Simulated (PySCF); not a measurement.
InMe2(nacnacH), C5H11InN2.
Bonds: In1–C2, In1–C6, In1–N10, In1–N14, N10–C11, C11–C12, C12–C13, C13–N14. Hydrogens: H3, H4, H5 on C2; H7, H8, H9 on C6; H15 on N10; H16 on C11; H17 on C12; H18 on C13; H19 on N14.

Method: PySCF 2.14.0, PBE0-D3(BJ)/def2-SVP geometry optimisation, gas phase, def2 core potentials past Kr; density fitting, grid level 1; the optimiser is geomeTRIC in internal coordinates, started from a GFN2-xTB structure with every atom displaced at random (about 0.03 Å).

Step 1: E = -13502.8248 eV
```
atom  x, y, z in Å  |  force x, y, z in eV/Å
In1     0.8559   -0.0533    0.6316   -0.294   0.329  -0.128
C2      0.3783    0.0245    2.7371    0.430  -0.290  -0.128
H3     -0.7051    0.1205    2.8542   -0.129   0.054   0.077
H4      0.9032    0.8602    3.2131   -0.069   0.159   0.119
H5      0.7266   -0.9012    3.2218   -0.115   0.017   0.066
C6      2.6859    0.0457   -0.5100    0.203  -0.234   0.197
H7      2.4704   -0.0530   -1.5832   -0.016   0.102  -0.001
H8      3.3705   -0.7684   -0.2201   -0.032   0.004  -0.037
H9      3.2154    0.9889   -0.3099   -0.044   0.066  -0.113
N10    -0.5211    1.4533   -0.3180    0.085  -0.875  -0.071
C11    -1.5360    1.1671   -1.1028   -0.765   1.656  -0.500
C12    -2.1063   -0.0340   -1.5607    1.628   0.447   1.312
C13    -1.5233   -1.2077   -1.1046   -0.248  -2.484  -0.102
N14    -0.5088   -1.5068   -0.2992   -0.144   1.135  -0.304
H15    -0.3753    2.4535   -0.2054   -0.108  -0.121  -0.049
H16    -2.0602    2.0576   -1.4763   -0.161   0.167  -0.151
H17    -2.9841   -0.0318   -2.2151    0.303  -0.045   0.194
H18    -2.0091   -2.1202   -1.4737   -0.291  -0.098  -0.247
H19    -0.3395   -2.5014   -0.1943   -0.235   0.012  -0.131
```

Step 2: E = -13502.8412 eV
```
atom  x, y, z in Å  |  force x, y, z in eV/Å
In1     0.8281   -0.0464    0.6188   -0.174   0.221  -0.394
C2      0.3865    0.0345    2.7074    0.235  -1.311  -0.155
H3     -0.6783    0.1467    2.8280   -0.803   0.014   0.106
H4      0.8676    0.8577    3.1825    0.633   1.022   0.542
H5      0.7136   -0.8892    3.2269   -0.131   0.218  -0.132
C6      2.6742    0.0394   -0.4955   -0.251   0.042  -0.476
H7      2.4472   -0.0406   -1.5817    0.113   0.011   0.410
H8      3.3480   -0.7706   -0.2084    0.194  -0.219   0.019
H9      3.1927    0.9903   -0.3161    0.026   0.092   0.014
N10    -0.5208    1.4716   -0.3252    0.649   1.575   0.394
C11    -1.5416    1.2770   -1.1108   -0.050  -2.719   0.198
C12    -1.9928   -0.0334   -1.4580   -0.442  -0.116  -0.454
C13    -1.5188   -1.3400   -1.1144   -1.122   2.209  -0.679
N14    -0.5118   -1.5437   -0.3258    0.691   0.014   0.413
H15    -0.3526    2.4802   -0.1813    0.070  -0.647   0.037
H16    -2.1099    2.1226   -1.5019   -0.104   0.189  -0.141
H17    -2.8642   -0.0296   -2.0985   -0.342  -0.073  -0.311
H18    -2.0750   -2.2155   -1.5441    0.343   0.622   0.260
H19    -0.3546   -2.5174   -0.2173    0.464  -1.142   0.348
```

Step 3: E = -13503.1011 eV
```
atom  x, y, z in Å  |  force x, y, z in eV/Å
In1     0.8333   -0.0382    0.6150   -0.211   0.177   0.018
C2      0.3819    0.0270    2.7411    0.189   0.075  -0.005
H3     -0.7070    0.1320    2.8703    0.081   0.016   0.007
H4      0.8958    0.8761    3.2321   -0.153  -0.157  -0.103
H5      0.7120   -0.8971    3.2399   -0.030   0.003   0.018
C6      2.6794    0.0432   -0.5148    0.064  -0.113   0.093
H7      2.4563   -0.0389   -1.5884   -0.012   0.021   0.003
H8      3.3607   -0.7755   -0.2336   -0.019   0.021  -0.023
H9      3.2044    0.9925   -0.3295   -0.017   0.014  -0.022
N10    -0.5164    1.4771   -0.3201    0.042  -0.038  -0.001
C11    -1.5414    1.2212   -1.0999   -0.001  -0.086  -0.066
C12    -2.0307   -0.0357   -1.4952   -0.041   0.024   0.014
C13    -1.5353   -1.2897   -1.1159    0.244   0.102   0.181
N14    -0.5106   -1.5350   -0.3193   -0.101  -0.158  -0.171
H15    -0.3551    2.4729   -0.1904   -0.031  -0.069  -0.007
H16    -2.0926    2.0841   -1.5102    0.013  -0.034   0.028
H17    -2.8950   -0.0317   -2.1606    0.011  -0.006   0.014
H18    -2.0690   -2.1594   -1.5352    0.028   0.061   0.034
H19    -0.3334   -2.5314   -0.2006   -0.057   0.146  -0.011
```

Step 4: E = -13503.1075 eV
```
atom  x, y, z in Å  |  force x, y, z in eV/Å
In1     0.8281   -0.0322    0.6133   -0.093   0.109  -0.026
C2      0.3865    0.0234    2.7312    0.070  -0.065  -0.001
H3     -0.6999    0.1296    2.8636    0.000   0.006   0.014
H4      0.8921    0.8688    3.2200   -0.012   0.026   0.017
H5      0.7146   -0.9003    3.2314   -0.015  -0.002   0.009
C6      2.6797    0.0396   -0.5060    0.039  -0.050   0.060
H7      2.4573   -0.0408   -1.5796   -0.004   0.008  -0.012
H8      3.3586   -0.7796   -0.2241   -0.003   0.005  -0.009
H9      3.2037    0.9900   -0.3232   -0.001   0.004  -0.014
N10    -0.5194    1.4688   -0.3276    0.022   0.072  -0.022
C11    -1.5466    1.2237   -1.1073   -0.025  -0.102  -0.012
C12    -2.0363   -0.0318   -1.4946    0.044   0.079   0.036
C13    -1.5236   -1.2745   -1.1075   -0.096  -0.159  -0.043
N14    -0.5025   -1.5327   -0.3201    0.084   0.081  -0.015
H15    -0.3601    2.4629   -0.1959    0.020   0.010   0.022
H16    -2.0987    2.0875   -1.5115    0.020   0.003   0.017
H17    -2.9042   -0.0387   -2.1542    0.009  -0.023   0.003
H18    -2.0592   -2.1432   -1.5210   -0.023  -0.015  -0.013
H19    -0.3328   -2.5269   -0.2023   -0.036   0.011  -0.009
```

Q: Estimate the geometry and energy of step 5. (The exact step hangs on the optimiser's Hessian estimate; all steps are aligned on step 4, rigid shifts and turns removed.)

A: E = -13503.1096 eV, largest force 0.163 eV/Å
```
atom  x, y, z in Å  |  force x, y, z in eV/Å
In1     0.8230   -0.0194    0.6105   -0.030   0.077  -0.027
C2      0.3920    0.0223    2.7291    0.006  -0.119  -0.008
H3     -0.6923    0.1321    2.8674   -0.043  -0.001   0.012
H4      0.8957    0.8634    3.2211    0.056   0.092   0.054
H5      0.7162   -0.9046    3.2261   -0.001   0.000  -0.002
C6      2.6816    0.0388   -0.4984    0.007  -0.015   0.019
H7      2.4610   -0.0366   -1.5731    0.003  -0.002  -0.006
H8      3.3541   -0.7848   -0.2172    0.008  -0.009   0.001
H9      3.2103    0.9867   -0.3156    0.006  -0.001  -0.002
N10    -0.5171    1.4778   -0.3315    0.058  -0.083   0.005
C11    -1.5428    1.2147   -1.1075   -0.123   0.098  -0.044
C12    -2.0406   -0.0365   -1.4942    0.062   0.012   0.024
C13    -1.5297   -1.2815   -1.1125   -0.101   0.034  -0.034
N14    -0.5032   -1.5214   -0.3298    0.087  -0.030   0.007
H15    -0.3622    2.4725   -0.2013   -0.016   0.007  -0.013
H16    -2.0976    2.0762   -1.5102   -0.013   0.028  -0.017
H17    -2.9110   -0.0415   -2.1497   -0.002   0.018  -0.008
H18    -2.0665   -2.1519   -1.5206    0.000  -0.023   0.001
H19    -0.3337   -2.5130   -0.2078    0.037  -0.084   0.038
```

The energy changes by -0.0021 eV. The first-order estimate −F·Δx gives -0.0070 eV and the mean of the old and new forces, exact on a quadratic surface, -0.0022 eV. The step makes an angle of 63° with the force vector and moves no atom by more than 0.015 Å.

What follows is the cost of the whole optimisation. Time: 3.8 min wall; peak memory 0.77 GiB. Hardware: Arm Neoverse V1, one thread, shared host with 32 logical CPUs at a one-minute load of 20.
